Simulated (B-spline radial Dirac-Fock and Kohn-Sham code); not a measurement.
**Conversion-electron coefficients: Th, 294 keV**

Z = 90 (thorium), transition energy 294 keV. The computed values come from a B-spline atomic structure program: a Dirac-Hartree-Slater potential of the neutral atom with a Latter tail (no hole, which puts coefficients of high multipoles low close above an edge), finite nucleus with surface currents. Subshells that would emit electrons below 1 keV are left out.

```
subshell  electron energy (keV)        E2     E5       M3      M4     M5
       K                 184.35    0.0758   1.30     5.25    12.2   28.7
      L1                 273.53    0.0143   2.26     1.97    7.31   27.5
      L2                 274.31    0.0451   20.0    0.429    2.05   9.42
      L3                 277.70    0.0184   4.96    0.767    6.73   46.6
      M1                 288.82   0.00359  0.735    0.526    2.09   8.41
      M2                 289.17    0.0121   6.03    0.123   0.609   2.91
      M3                 289.95   0.00521   1.48    0.232    2.15   15.6
      M4                 290.51  7.13e-05  0.460  0.00429  0.0521  0.484
      M5                 290.67  3.66e-05  0.209  0.00112  0.0427  0.693
   total                            0.182   40.7     9.62    35.1    151
```

Task: For a pure E2 transition, what fraction of decays emits a photon?

Result: 1/(1 + α) = 0.846 with the total α = 0.182; the total includes the outer subshells that are not listed.
